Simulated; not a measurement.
Cn, 112 electrons, occupied as [Rn] 5f14 6d10 7s2 (a chosen configuration; the ground configuration is not known). All-electron calculation, scalar-relativistic Kohn-Sham, PBE, spin-unpolarised, spherical densities, point nucleus. Program: a radial shooting solver on a logarithmic mesh with Libxc functionals.

Normalised radial functions P(r) = r R(r), r in bohr:

| r | 5f |
|---|---|
| 0.001814 | 0.0000 |
| 0.002478 | 0.0000 |
| 0.003359 | 0.0000 |
| 0.004588 | 0.0000 |
| 0.006268 | 0.0001 |
| 0.008564 | 0.0003 |
| 0.0117 | 0.0010 |
| 0.01586 | 0.0029 |
| 0.02166 | 0.0084 |
| 0.02959 | 0.0228 |
| 0.04043 | 0.0582 |
| 0.05523 | 0.1362 |
| 0.07546 | 0.2832 |
| 0.1023 | 0.4967 |
| 0.1397 | 0.7121 |
| 0.1909 | 0.7279 |
| 0.2607 | 0.3277 |
| 0.3562 | -0.4464 |
| 0.4866 | -1.1513 |
| 0.6595 | -1.3127 |
| 0.901 | -0.9573 |
| 1.231 | -0.4733 |
| 1.682 | -0.1580 |
| 2.297 | -0.0341 |
| 3.139 | -0.0043 |
| 4.254 | -0.0003 |
| 5.811 | 0.0000 |
| 7.939 | 0.0000 |

5f: eigenvalue -72.361 eV, 1 radial node at r = 0.301 bohr, <r> = 0.710 bohr, 90 % of the charge inside 1.07 bohr.

The run behind this took 0.23 s on one thread of Intel Xeon Platinum 8375C. The host was shared, so the time is rough.
